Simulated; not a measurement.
System: C4H12Zr, charge 0, multiplicity 1. SMILES: [CH3][Zr]([CH3])([CH3])[CH3]
Geometry: optimised at B3LYP-D3(BJ)/def2-TZVP.

Quantity: vertical ionisation energy (to the doublet state of charge +1; each state is the SCF solution reached for its spin; the molecule has degenerate orbitals, so one determinant may break the symmetry), in eV. Cores are frozen in the correlated levels unless marked. Open shells are spin-unrestricted. Spin-orbit coupling is left out. Frozen are the shells of the preceding noble gas and the d and f shells that filled before the atom's block. Past Kr the def2 sets carry scalar-relativistic core potentials. CBS(X,Y): correlation extrapolated as X^-3; Hartree-Fock from the larger set. The bracket is a focal-point correction in the basis named.

```
level                                                          program  vertical ionisation energy (eV)  minus last row
-------------------------------------------------------------  -------  -------------------------------  --------------
HF/def2-SVPD                                                   unnamed                             8.40           -1.15
HF/def2-TZVPPD                                                 unnamed                             8.32           -1.23
CAM-B3LYP/def2-TZVPD                                           unnamed                             9.37           -0.18
MP2/def2-SVPD                                                  unnamed                             9.43           -0.12
CCSD/def2-TZVPPD                                               unnamed                             9.39           -0.16
RI-MP2/CBS(def2-TZVPPD,def2-QZVPPD)+[CCSD(T)-MP2]/def2-SVPD    unnamed                             9.55            0.00
RI-MP2/CBS(def2-TZVPPD,def2-QZVPPD)+[CCSD(T)-MP2]/def2-TZVPPD  unnamed                             9.55            0.00
```
